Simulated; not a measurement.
```yaml
crystal:
  periodic: [false, false, false]
  atoms:
    - {symbol: Cl, position_ang: [-0.396667, -1.946301, 0.821731]}
    - {symbol: C, position_ang: [0.649045, -0.510839, 0.534922]}
    - {symbol: O, position_ang: [0.057238, 0.462704, -0.230492]}
    - {symbol: Si, position_ang: [-1.449678, 0.524264, -0.924546]}
    - {symbol: Cl, position_ang: [-1.231925, 2.405270, -1.805664]}
    - {symbol: H, position_ang: [0.891094, -0.116157, 1.521033]}
    - {symbol: H, position_ang: [1.542195, -0.886942, 0.037317]}
basis:
  gaussian: {orbitals: x2c-TZVPPall}
magnetization: {spin_polarized: true, initial_magnetization: 0}
hamiltonian: {xc: {name: rPW86-PBE}, dispersion: d3bj}
output: {forces: true}
```

```sh
$ dft run in.yaml --threads 2 --pin off --events-out ev --progress --plain --max-ram 4352MiB
```

It prints (some lines left out):

```
Functional definition: rPW86-PBE
  name "rPW86-PBE"
  cite "Murray, Lee & Langreth, J. Chem. Theory Comput. 5, 2754 (2009) doi:10.1021/ct900365q"
  cite "Perdew, Burke & Ernzerhof, Phys. Rev. Lett. 77, 3865 (1996) doi:10.1103/PhysRevLett.77.3865"
  parent pbe
  exchange = rpw86_x
  correlation = pbe_c
1345 factors; their error is unknown
mean field evaluation 1: about -36166.1636 eV, gradient 4.8e1 eV
mean field evaluation 2: about -36082.8266 eV, gradient 1.3e2 eV
mean field evaluation 4: about -36173.9929 eV, gradient 1.4e1 eV
mean field evaluation 8: about -36174.7053 eV, gradient 2.5e-1 eV
mean field evaluation 16: about -36174.6740 eV, gradient 6.7e-4 eV
mean field -36174.67397033 eV, -1329.3947483348 hartree, gradient 6.4e-5 eV, S^2 0.000000; 0 other end points of the search recorded, 0 dependent functions left out
the calculation of the forces begins
reference -36174.67407095 eV, -1329.3947520328 hartree; 32, 32 occupied and 184, 184 virtual orbitals, 1345 factors
Total energy: -36174.87069271 eV, -1329.4019777489 hartree
Relativity: scalar
Atom 0 at    -0.396667    -1.946301     0.821731 Å, force    -0.375005    -0.619163     0.157066 eV/Å
Atom 1 at     0.649045    -0.510839     0.534922 Å, force     0.550566    -0.003441     0.243518 eV/Å
Atom 2 at     0.057238     0.462704    -0.230492 Å, force     0.405598     0.464752    -0.063305 eV/Å
Atom 3 at    -1.449678     0.524264    -0.924546 Å, force    -0.761160    -0.334414    -0.160681 eV/Å
Atom 4 at    -1.231925     2.405270    -1.805664 Å, force     0.015143     0.474857    -0.239937 eV/Å
Atom 5 at     0.891094    -0.116157     1.521033 Å, force     0.052958     0.043545     0.098833 eV/Å
Atom 6 at     1.542195    -0.886942     0.037317 Å, force     0.111899    -0.026136    -0.035493 eV/Å
Dipole moment:     0.264200    -0.143241     0.190281 e Å
```

It took 15 s on 2 threads of an Arm Neoverse V1 on a shared host, with 0.43 GiB of host memory at the peak.
